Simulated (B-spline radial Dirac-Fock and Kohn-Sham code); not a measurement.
# Electron momentum distribution of At⁵⁵⁺: Compton profiles

System: the At⁵⁵⁺ ion, configuration 1s2 2s2 2p6 3s2 3p6 3d10 4s2.

Input file task.json (cfg lists n, l and occupation; rrms is the nuclear radius in fm):

```json
{"items": [{
  "Z": 85,
  "q": 55,
  "cfg": [[1, 0, 2], [2, 0, 2], [2, 1, 6], [3, 0, 2], [3, 1, 6], [3, 2, 10], [4, 0, 2]],
  "A": 210,
  "rrms": 5.5391,
  "do": ["scatter"],
  "s": [0.0, 0.05, 0.06, 0.07, 0.09, 0.12, 0.15, 0.19, 0.25, 0.31, 0.4, 0.51, 0.65, 0.82, 1.04, 1.33, 1.69, 2.15, 2.73, 3.47, 4.41, 5.61, 7.13],
  "pz": [0, 0.1, 0.14, 0.2, 0.29, 0.41, 0.58, 0.83, 1.2, 1.7, 2.4, 3.4, 4.8, 6.9, 9.8, 14.0, 20.0, 28.0, 40.0, 57.0, 81.0],
  "hv_scatter": [1000, 2000, 5000, 8047.8, 10000, 17479.3, 500000, 1000000]
}]}
```

Command: `python xray_run.py task.json out`

The computed values come from a radial B-spline solver: the impulse approximation on configuration-average Dirac-Fock orbitals. pz is in atomic units of momentum; subshell profiles are per electron, for a selection of subshells; open shells are spread over both j values by their weights.

```
 pz   J total   J 2p3/2   J 3s1/2   J 4s1/2
2.4    0.9280    0.0166    0.0565    0.0725
3.4    0.8674    0.0166    0.0504    0.0500
4.8    0.7897    0.0166    0.0404    0.0267
6.9    0.7027    0.0165    0.0256    0.0152
9.8    0.5881    0.0161    0.0115    0.0139
 14    0.4047    0.0150   0.00540   0.00501
 20    0.2288    0.0123   0.00490   0.00171
 28    0.1147   0.00795   0.00233   0.00112
 40   0.04713   0.00338  0.000354  0.000166
 57   0.01805  0.000898  0.000164  5.41e-05
 81  0.006727  0.000158  0.000119  4.06e-05
```

Question: What is the peak value J(0), and which subshell contributes most to it?

Answer: J(0) = 1.012. The 4s1/2 subshell gives the largest part, 21 %.

Mean momentum ⟨p⟩ by subshell (a.u.): 1s1/2 96.3, 2s1/2 34.4, 2p1/2 44.9, 2p3/2 37.8, 3s1/2 17.7, 3p1/2 21.0, 3p3/2 19.0, 3d3/2 22.7, 3d5/2 22.0, 4s1/2 11.2.
